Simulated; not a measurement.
Values are calculated unless marked as measured or tabulated.
Th V, 86 electrons, occupied as [Hg] 6p4 5f2 (not the ground configuration). Code: a radial shooting solver on a logarithmic mesh with Libxc functionals. Model: Dirac Kohn-Sham, PBEsol, spin-unpolarised, spherical densities, finite nucleus; open shells are shared between the two j in proportion to 2j + 1; Fermi nuclear charge, rms radius 5.7848 fm.

Normalised radial functions P(r) = r R(r) (large component), r in bohr:

r,5d3/2,5d5/2,5f7/2
0.001806,0.0002,0.0001,0.0000
0.002804,0.0006,0.0002,0.0000
0.004389,0.0017,0.0009,0.0000
0.006815,0.0048,0.0029,0.0000
0.01058,0.0135,0.0094,0.0001
0.01643,0.0373,0.0288,0.0005
0.02551,0.0962,0.0802,0.0024
0.03993,0.2208,0.1958,0.0104
0.062,0.3950,0.3696,0.0386
0.09627,0.4522,0.4519,0.1170
0.1495,0.0808,0.1253,0.2658
0.2321,-0.5654,-0.5222,0.3932
0.3604,-0.4373,-0.4780,0.2549
0.564,0.7012,0.6181,-0.2490
0.8758,1.2014,1.1921,-0.7401
1.36,0.6220,0.6617,-0.8239
2.111,0.1175,0.1358,-0.5467
3.278,0.0060,0.0077,-0.1978
5.131,0.0000,0.0001,-0.0271

5d3/2: eigenvalue -123.61 eV, 2 radial nodes at r = 0.158, 0.436 bohr, <r> = 0.918 bohr, 90 % of the charge inside 1.34 bohr. 5d5/2: eigenvalue -116.83 eV, 2 radial nodes at r = 0.163, 0.449 bohr, <r> = 0.947 bohr, 90 % of the charge inside 1.38 bohr. 5f7/2: eigenvalue -33.223 eV, 1 radial node at r = 0.465 bohr, <r> = 1.53 bohr, 90 % of the charge inside 2.43 bohr.

The run behind this took 0.31 s of wall time on one thread (processor not recorded).
